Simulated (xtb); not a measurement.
Someone meant to run GFN2-xTB (xtb 6.7.1) on O$_{2}$Se, charge +1, doublet, geometry from GFN2-xTB (a state made from the parent by changing its charge; the spin is typed, not shown lowest).

Input for xtb:
```
$ xtb mol.xyz --gfn 2 --uhf 1 --json

# file mol.xyz
3

O     -1.34226404     0.45689309     0.02344571
Se     0.01210111    -0.24483605    -0.02051161
O      1.29083433     0.58366013     0.06372865

# file .CHRG
2
```

The log (banner, timings and long lists left out):

```
   ID    Z sym.   atoms
    1    8 O      1, 3
    2   34 Se     2

           -------------------------------------------------
          |                Calculation Setup                |
           -------------------------------------------------

           -------------------------------------------------
          |                 G F N 2 - x T B                 |
           -------------------------------------------------

          ...................................................
          :                      SETUP                      :
          :.................................................:
          :  # basis functions                  18          :
          :  # atomic orbitals                  17          :
          :  # shells                            7          :
          :  # electrons                        16          :
          :  max. iterations                   250          :
          :  Hamiltonian                  GFN2-xTB          :
          :  restarted?                      false          :
          :  GBSA solvation                  false          :
          :  PC potential                    false          :
          :  electronic temp.          300.0000000     K    :
          :  accuracy                    1.0000000          :
          :  -> integral cutoff          0.2500000E+02      :
          :  -> integral neglect         0.1000000E-07      :
          :  -> SCF convergence          0.1000000E-05 Eh   :
          :  -> wf. convergence          0.1000000E-03 e    :
          :  Broyden damping             0.4000000          :
          :  net charge                          2          :
          :  unpaired electrons                  1          :
          ...................................................

 iter      E             dE          RMSdq      gap      omega  full diag
   1     -9.5600822 -0.956008E+01  0.190E+01    2.50       0.0  T
   2     -9.7804819 -0.220400E+00  0.669E+00    1.21       1.0  T
   3     -9.7942235 -0.137417E-01  0.507E+00    1.57       1.0  T
   4     -9.7969241 -0.270056E-02  0.137E+00    1.46       1.0  T
   5     -9.7985436 -0.161946E-02  0.343E-01    1.53       1.0  T
   6     -9.7985822 -0.385993E-04  0.462E-02    1.53       1.2  T
   7     -9.7985815  0.691288E-06  0.425E-02    1.53       1.4  T
   8     -9.7985827 -0.123053E-05  0.102E-02    1.53       5.6  T
   9     -9.7985828 -0.856017E-07  0.104E-03    1.53      55.5  T
[...]
         :: total energy              -9.761426987232 Eh    ::
[...]
        12                         -0.5717431             -15.5579
        13                         -0.4136058             -11.2548
        14                         -0.3442703              -9.3681
        15                         -0.2756162              -7.4999
        16                          0.1122269               3.0538
        17                          0.4269740              11.6186
      -------------------------------------------------------------
                  HL-Gap            0.0560549 Eh            1.5253 eV
             Fermi-level           -1.0457294 Eh          -28.4557 eV

     #   Z          covCN         q      C6AA      α(0)
     1   8 O        0.855     0.068    14.231     5.058
     2  34 Se       1.711     1.863   182.318    23.531
     3   8 O        0.855     0.068    14.231     5.058

 Mol. C6AA /au·bohr⁶  :        435.931125
 Mol. C8AA /au·bohr⁸  :      21574.237357
 Mol. α(0) /au        :         33.646734

Wiberg/Mayer (AO) data.
largest (>0.10) Wiberg bond orders for each atom

 ---------------------------------------------------------------------------
     #   Z sym  total        # sym  WBO       # sym  WBO       # sym  WBO
 ---------------------------------------------------------------------------
     1   8 O    2.517 --     2 Se   2.006     3 O    0.512
     2  34 Se   4.011 --     3 O    2.006     1 O    2.006
     3   8 O    2.517 --     2 Se   2.006     1 O    0.512
 ---------------------------------------------------------------------------

Topologies differ in total number of bonds
Writing topology from bond orders to xtbtopo.mol

molecular dipole:
                 x           y           z       tot (Debye)
 q only:        0.036      -0.728      -0.061
   full:        0.055      -1.118      -0.094       2.855
molecular quadrupole (traceless):
                xx          xy          yy          xz          yz          zz
 q only:        0.578       0.022       0.108       0.016       0.068      -0.686
  q+dip:       -0.789      -0.098       1.207      -0.012       0.137      -0.417
   full:       -2.631      -0.219       1.885      -0.056       0.094       0.747

           -------------------------------------------------
          | TOTAL ENERGY               -9.761426987232 Eh   |
          | GRADIENT NORM               0.091155117153 Eh/α |
          | HOMO-LUMO GAP               1.525332454862 eV   |
           -------------------------------------------------

normal termination of xtb
```

**Question.** Find the mistake and give the fix.

**Answer.** A .CHRG file left from another job sets the charge, as no --chrg was typed. The run ends without an error, but with the wrong result: -9.76143 Eh against -10.63963 Eh for the correct input (551.1 kcal/mol). Signs: gap 1.53 eV in place of 2.69 eV; gradient norm 0.091 Eh/bohr in place of 0.000 Eh/bohr. Mend: type --chrg 1 and delete the file; deleting it alone would give the neutral molecule.
```diff
-$ xtb mol.xyz --gfn 2 --uhf 1 --json
+$ xtb mol.xyz --gfn 2 --chrg 1 --uhf 1 --json
-# file .CHRG
-2
-
```
